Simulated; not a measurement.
Coupled-cluster diagnostics for Mo(CH)(OH)3 (CH4MoO3).

Geometry of the singlet (r2SCAN-D4/def2-SVP):

```
atom   x (Å)   y (Å)   z (Å)
 Mo1  -0.245  -0.108  -0.254
  C2   0.900   0.397   0.934
  H3   1.628   0.718   1.689
  O4  -1.340  -1.389   0.590
  H5  -1.223  -1.659   1.510
  O6   0.762  -0.834  -1.672
  H7   1.727  -0.881  -1.664
  O8  -1.193   1.442  -0.755
  H9  -1.016   2.313  -0.378
```

In the def2 sets Mo takes a core potential; there is no spin–orbit coupling. Correlated methods freeze 4 core orbitals; core or outer-core shells of Mo are correlated, in sets that lack core-valence functions.

Estimate the CCSD(T) correlation energy, the shares of MP2 and (T), T1 and the reference's ⟨S²⟩ for: charge 0, singlet, own geometry in def2-TZVP; and the rough time on 4 threads of Arm Neoverse V2 on a shared host.


```json
{"state": "charge 0, singlet, own geometry", "basis": "def2-TZVP", "correlation (eV)": "-38.667", "MP2 share (%)": "99.5", "(T) share (%)": "5.0", "T1": "0.020", "⟨S²⟩ (pure)": "0.00 (0.00)", "wall time": "1.8 min", "remarks": "restricted SCF unstable"}
```
Customary marks for T1 are 0.02 (closed shells), 0.045 (open shells) and about 0.05 (3d metals). T1 exceeds 0.02 in 1 of 1 rows and 0.045 in 0; the higher it lies, the less the single-reference result can be trusted.
